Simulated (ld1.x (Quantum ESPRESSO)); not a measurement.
# Ra (Z = 88): excitation energies, all-electron against PAW

```
Element                 : Ra
Generator               : ld1.x (Quantum ESPRESSO) 7.5
Type                    : PAW
Functional              : PBE
Relativity              : scalar-relativistic
Frozen core             : [Xe] 4f14 5d10
Valence charge          : 10
Reference configuration : 6s2 6p6 6d0 7s2 7p0
Partial waves           : 6s (bound): rcut 2.40, rcutus 3.10 bohr; 7s (bound): rcut 2.40, rcutus 3.10 bohr; 6p (bound): rcut 2.95, rcutus 3.65 bohr; 7p (bound, empty): rcut 2.95, rcutus 3.65 bohr; 6d (bound, empty): rcut 2.55, rcutus 3.15 bohr; 6d channel at 0.35 Ry: rcut 2.55, rcutus 3.15 bohr; 5f channel at -0.05 Ry: rcut 3.15, rcutus 3.60 bohr; 5f channel at 2.25 Ry: rcut 3.15, rcutus 3.60 bohr
Local potential         : all-electron potential smoothed inside 2.85 bohr (lloc = -1)
Core correction         : Bessel-smoothed model core, default radius (core density twice the valence density)
Augmentation charge     : BESSEL, radius 1.75 bohr
```

Energies are relative to the spin-unpolarised reference configuration 6s2 6p6 6d0 7s2 7p0; without spin polarisation the order of configurations can differ from experiment. Not all tests gave a result: test run stopped at test 7 of 7 (negative rho). The frozen-core shift is the all-electron ΔE with the core orbitals held at their reference shape minus the fully relaxed ΔE.

Its overlap operator is not positive definite in a basis up to 400 Ry (lowest eigenvalue p -0.23), so the file is unfit for use: the generalised eigenproblem breaks down once the basis is large enough, and its test numbers describe a broken file.

```tsv
valence configuration	charge	ΔE all-electron (eV)	error AE − PS (meV)	frozen-core shift (meV)
6s2 6p6 6d0 7s1 7p0	+1	5.445	+0.4	+0.8
6s2 6p6 6d0 7s0 7p0	+2	15.593	+2.3	+2.9
6s2 6p6 6d0 7s1.5 7p0	+0.5	2.169	-0.2	+0.4
6s2 6p6 6d0.5 7s1.5 7p0	0	0.987	-1.3	+1.6
6s2 6p6 6d0 7s1 7p1	0	2.341	+12	-0.1
6s2 6p6 6d0 7s0 7p1	+1	8.504	+17	+0.7
```

Levels in the configuration 6s2 6p6 6d0 7s0 7p0:

| level | all-electron (eV) | pseudo (eV) |
| --- | --- | --- |
| 6s | -47.244 | -47.177 |
| 6p | -28.659 | -28.614 |

A variational frozen-core shift is positive and of second order in the change. This column holds negative values, so the frozen-core run of ld1.x carries numerical noise or an error of first order here, and the column gives no more than the rough size of the effect.

The ghost test of this file was not conclusive.

The calculation behind this took 3.5 s on one thread (processor not recorded).
